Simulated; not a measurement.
Calculated with an electronic-structure code (gas phase, PBE0-D4/def2-TZVP geometries, no zero-point term in ΔE). CCSD(T)/CBS adds triple-zeta CCSD(T) − MP2 to the extrapolated MP2 energy (def2 sets, frozen cores). DFT in def2-TZVPP. For Br, Ga, Ge outer-core shells are correlated without core-valence functions, which leaves a few kJ/mol of doubt a bond. Scalar relativity is left out up to krypton. Each species was taken in one conformer, which may not be the lowest.

Consider the redistribution: `C[SiH2][GaH][Br]` + `[F][GeH2][Br]` → `[Br][GaH][Br]` + `C[SiH2][GeH2][F]`.

`C[SiH2][GaH][Br]`:

Cartesian coordinates in Å:
```
C 1.281 0.176 -0.864
Si -0.043 -0.907 -0.103
Ga -1.613 0.394 1.175
Br -1.139 2.664 1.194
H 1.832 0.711 -0.088
H 1.987 -0.424 -1.442
H 0.834 0.920 -1.526
H -0.800 -1.648 -1.153
H 0.556 -1.930 0.803
H -2.894 0.044 2.004
```

`[F][GeH2][Br]`:

Z-matrix (Å, degrees):
```
Ge
F 1 1.731
Br 1 2.286 2 106.7
H 1 1.529 2 106.9 3 -117.0
H 1 1.529 2 106.9 3 117.0
```

`[Br][GaH][Br]`:

Cartesian coordinates in Å:
```
Br 0.380 2.018 -0.694
Ga -0.193 -0.040 0.087
Br 1.396 -1.655 -0.103
H -1.582 -0.324 0.710
```

`C[SiH2][GeH2][F]`:

Z-matrix (Å, degrees):
```
C
Si 1 1.871
H 1 1.092 2 110.2
H 1 1.092 2 110.9 3 -119.8
H 1 1.092 2 110.7 3 120.0
Ge 2 2.386 1 109.9 3 57.6
H 2 1.488 1 111.3 3 -62.1
H 2 1.490 1 111.6 3 177.0
F 6 1.756 2 105.5 1 -51.1
H 6 1.542 2 114.7 1 63.6
H 6 1.540 2 115.9 1 -167.1
```

**Question.** Is it downhill or uphill in electronic energy at CCSD(T)/CBS, and by how much? (An estimate is asked.)

**Answer.** The program gave: Downhill: ΔE = -9.2 kcal/mol.

**Question.** What do these levels give: r2SCAN-D4, PBE-QIDH, RPA@PBE/def2-TZVPP, MP2/def2-SVP, HF/def2-TZVPP, MP2/def2-TZVPP? (Best estimate.)

**Answer.** The program gave: r2SCAN-D4 -9.0, PBE-QIDH -9.4, RPA@PBE/def2-TZVPP -8.8, MP2/def2-SVP -10.1, HF/def2-TZVPP -10.5, MP2/def2-TZVPP -9.3 kcal/mol.

Largest T1 diagnostic among the species: 0.012.

In def2-TZVPP, CCSD(T) changes the Hartree–Fock value by +1.3 kcal/mol (the triples alone add +0.2 kcal/mol) and MP2 changes it by +1.2 kcal/mol. From BLYP to BHLYP (50 % exact exchange), in def2-TZVPP and without D4, ΔE moves by −1.0 kcal/mol. At CCSD(T), def2-SVP lies −0.9 kcal/mol from the extrapolated value and def2-TZVPP −0.0 kcal/mol.

Wall times of runs on species here (4 to 11 atoms): PBE0-D4/def2-TZVPP single point (4 runs), 2.7 to 3.9 s each; r2SCAN-D4/def2-TZVPP single point (4 runs), 4.4 to 6.5 s each; CCSD(T)/def2-SVP single point (4 runs), 4.5 to 10 s each; PBE0-D4/def2-TZVP relaxation (4 runs), 20 s to 1.7 min each; CCSD(T)/def2-TZVPP single point (4 runs), 28 s to 3.4 min each; PBE0-D4/def2-TZVP vibrational analysis (4 runs), 67 s to 3.1 min each. They ran on 2 to 4 threads of AMD EPYC 7B13 or Arm Neoverse V2 (where recorded). Some hosts were shared, so the times are rough. The program was a development build.
